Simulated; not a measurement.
Reaction (ligand exchange at a Zn–N bond): `OC(O)=[N][ZnH]` + `S[SiH2][TeH]` → `[ZnH][S][SiH2][TeH]` + `N=C(O)O`

Isolated molecules relaxed with PBE0-D4/def2-TZVP; ΔE leaves out vibrations. CBS: MP2 limit from def2 TZ/QZ plus the TZ coupled-cluster correction, frozen cores. DFT in def2-TZVPP. B3LYP here is the variant with VWN-RPA as its local correlation; programs differ in this. HSE06 is defined as in plane-wave codes. Elements past krypton have def2 core potentials. For Te outer-core shells are correlated without core-valence functions, which leaves a few kJ/mol of doubt a bond. Scalar relativity is left out up to krypton. Each species was taken in one conformer, which may not be the lowest. Close contacts that the SMILES don't draw, and that count in the energies: Te···Zn 3.02 Å in `[ZnH][S][SiH2][TeH]`.

```tsv
level	ΔE (kJ/mol)	difference from CCSD(T)/CBS
r2SCAN-D4	-93.1	4.4
B97M-V	-92.4	5.1
B3LYP-D4	-84.4	13.1
r2SCANh-D4	-95.8	1.7
r2SCAN0-D4	-99.4	-1.9
HSE06-D4	-99.1	-1.6
BHLYP-D4	-94.6	2.9
CAM-B3LYP-D4	-79.1	18.4
ωB97X-V	-87.9	9.6
ωB97M-V	-92.4	5.1
PBE	-86.5	11.0
BHLYP	-84.6	12.9
HF/def2-SVP	-87.3	10.2
CCSD(T)/def2-SVP	-83.4	14.1
HF/CBS(def2)	-88.5	9.0
MP2/CBS(def2)	-96.6	0.9
CCSD(T)/CBS	-97.5	0
```

Largest T1 diagnostic among the species: 0.016.

From PBE to PBE0 (25 % exact exchange), in def2-TZVPP and without D4, ΔE moves by −8.4 kJ/mol. Leaving LDA and LC-ωPBE aside and taking each functional with its dispersion term where it has one, the values, not all of them listed here, spread over 22.8 kJ/mol, from r2SCAN0-D4 to BLYP-D4. LDA lies −4.0 kJ/mol from PBE without D4. The D4 term adds −7.9 kJ/mol with B3LYP and −4.0 kJ/mol with PBE0; it sums over pairs of atoms, weighted by their polarisabilities, and B3LYP, whose exchange is more repulsive, gets the larger term.

CCSD(T)/CBS has its own doubt, a few kJ/mol and more with outer-core shells, so smaller differences from it don't rank the levels.

Wall-clock times of runs on species here (7 to 8 atoms): BLYP-D4/def2-TZVPP single point (4 runs), 0.9 to 2.5 s each; PBE0-D4/def2-TZVPP single point (4 runs), 1.2 to 3.5 s each; r2SCAN-D4/def2-TZVPP single point (4 runs), 1.7 to 6.5 s each; r2SCAN0-D4/def2-TZVPP single point (4 runs), 1.9 to 6.5 s each; wB97M-V/def2-TZVPP single point (4 runs), 4 to 15 s each; PBE0-D4/def2-TZVP vibrational analysis (4 runs), 47 s to 2.1 min each. They ran on 2 to 4 threads of various AMD EPYC, Arm Neoverse and Intel Xeon processors. The hosts were shared, so the times are rough. The program was a development build.
